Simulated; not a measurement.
Trend from Rf+ to Hs+: ionisation energy by Delta-SCF between NIST ground configurations, and size. Method: Dirac Kohn-Sham, PBE, spin-unpolarised, spherical densities, point nucleus; open shells fill j = l - 1/2 first; computed with a radial shooting solver on a logarithmic mesh with Libxc functionals.

[
 {"species": "Rf+", "configuration": "[Rn] 5f14 6d1 7s2", "IE (eV)": "14.343", "NIST (eV)": "14.35", "kind": "theory", "-e(HOMO) (eV)": "9.902 (6d3/2)", "outermost": "7s1/2", "<r> outermost (bohr)": "3.04"},
 {"species": "Db+", "configuration": "[Rn] 5f14 6d2 7s2", "IE (eV)": "16.831", "NIST (eV)": "14", "kind": "theory", "-e(HOMO) (eV)": "11.152 (6d3/2)", "outermost": "7s1/2", "<r> outermost (bohr)": "2.91"},
 {"species": "Sg+", "configuration": "[Rn] 5f14 6d3 7s2", "IE (eV)": "17.727", "NIST (eV)": "17.1", "kind": "semi-emp.", "-e(HOMO) (eV)": "12.356 (6d3/2)", "outermost": "7s1/2", "<r> outermost (bohr)": "2.81"},
 {"species": "Bh+", "configuration": "[Rn] 5f14 6d4 7s2", "IE (eV)": "18.575", "NIST (eV)": "17.5", "kind": "semi-emp.", "-e(HOMO) (eV)": "13.527 (6d3/2)", "outermost": "7s1/2", "<r> outermost (bohr)": "2.71"},
 {"species": "Hs+", "configuration": "[Rn] 5f14 6d5 7s2", "IE (eV)": "19.530", "NIST (eV)": "18.2", "kind": "semi-emp.", "-e(HOMO) (eV)": "12.839 (6d5/2)", "outermost": "7s1/2", "<r> outermost (bohr)": "2.61"}
]

Reference values: NIST Atomic Spectra Database (exp. = measured, semi-emp. = semi-empirical, theory = theoretical value adopted there). Spin polarisation and multiplet splitting are left out, so open shells lie too high by an amount that depends on their filling.

Beside tabulated values, note that spin-unpolarised runs miss the spin-polarisation part of the exchange energy of open shells.

Run times: 10 timed runs behind this took 0.21 to 0.23 s of wall time each (median 0.22 s), on one thread (processor not recorded).
